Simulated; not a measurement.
Ionisation ladder of antimony, from Sb XXIII to Sb XLIV. Each ion is in the ground configuration listed by NIST, and IE = E(next ion) - E(this ion). All-electron calculation, non-relativistic Kohn-Sham, TPSS, spin-polarised, spherical densities, point nucleus; open shells are filled with parallel spins first (spin-orbit coupling, left out, can overturn this in heavy ions); meta-GGA in the generalised Kohn-Sham scheme; relativity is left out, which matters for an element this heavy. Program: a radial shooting solver on a logarithmic mesh with Libxc functionals.

species     configuration  E (hartree)  IE, Delta-SCF (eV)  -e(HOMO) (eV)     HOMO  <r> HOMO (bohr)  IE, NIST (eV)       kind  error (eV)
Sb XXIII    [Ar] 3d10 4s1  -6102.04910              676.46         662.18    4s up            0.705          693.3  semi-emp.       -16.8
Sb XXIV         [Ar] 3d10  -6077.18966              1221.3         1185.5       3d            0.297           1214     theory        +7.3
Sb XXV           [Ar] 3d9  -6032.30671              1293.8         1257.4  3d down            0.293           1285     theory        +8.8
Sb XXVI          [Ar] 3d8  -5984.76008              1367.5         1330.5  3d down            0.289           1360     theory        +7.5
Sb XXVII         [Ar] 3d7  -5934.50485              1442.3         1404.8  3d down            0.286           1441     theory        +1.3
Sb XXVIII        [Ar] 3d6  -5881.49971              1518.1         1480.1  3d down            0.282           1518     theory        +0.1
Sb XXIX          [Ar] 3d5  -5825.70969              1618.8         1578.9    3d up            0.277           1606     theory       +12.8
Sb XXX           [Ar] 3d4  -5766.22031              1699.3         1658.8    3d up            0.274           1698     theory        +1.3
Sb XXXI          [Ar] 3d3  -5703.77280              1780.9         1739.9    3d up            0.271           1781     theory        -0.1
Sb XXXII         [Ar] 3d2  -5638.32516              1863.6         1822.1    3d up            0.268           1869     theory        -5.4
Sb XXXIII        [Ar] 3d1  -5569.83895              1947.2         1905.3    3d up            0.265           1954     theory        -6.8
Sb XXXIV             [Ar]  -5498.28203              2182.1         2145.4       3p            0.299           2190     theory        -7.9
Sb XXXV      [Ne] 3s2 3p5  -5418.09259              2255.1         2218.7  3p down            0.297           2266     theory       -10.9
Sb XXXVI     [Ne] 3s2 3p4  -5335.21856              2326.9         2291.4  3p down            0.295           2349     theory       -22.1
Sb XXXVII    [Ne] 3s2 3p3  -5249.70489              2425.0         2387.1    3p up            0.292           2428     theory        -3.0
Sb XXXVIII   [Ne] 3s2 3p2  -5160.58692              2500.6         2462.9    3p up            0.290           2567     theory       -66.4
Sb XXXIX     [Ne] 3s2 3p1  -5068.69117              2574.9         2538.1    3p up            0.288           2654     theory       -79.1
Sb XL            [Ne] 3s2  -4974.06575              2728.7         2697.2       3s            0.301           2815     theory       -86.3
Sb XLI           [Ne] 3s1  -4873.78919              2808.9         2777.2    3s up            0.299         2900.0  semi-emp.       -91.1
Sb XLII              [Ne]  -4770.56501              6696.0         6592.7       2p            0.107           6714     theory       -18.0
Sb XLIII     [He] 2s2 2p5  -4524.49114              6901.8         6799.2  2p down            0.106           6929     theory       -27.2
Sb XLIV      [He] 2s2 2p4  -4270.85517              7102.8         7003.7  2p down            0.106           7167     theory       -64.2

Reference values: NIST Atomic Spectra Database (exp. = measured, semi-emp. = semi-empirical, theory = theoretical value adopted there). The ionisation energy per charge of the ion left behind rises most, in proportion, at Sb XLII ([Ne]), from 68.509 to 159.43 eV. Relativity is left out here, which matters for elements this heavy. Open shells are spherical and high-spin; term and fine-structure splittings are not resolved.

Time and hardware: 23 timed runs behind this took 0.08 to 0.18 s of wall time each (median 0.14 s), on one thread (processor not recorded).
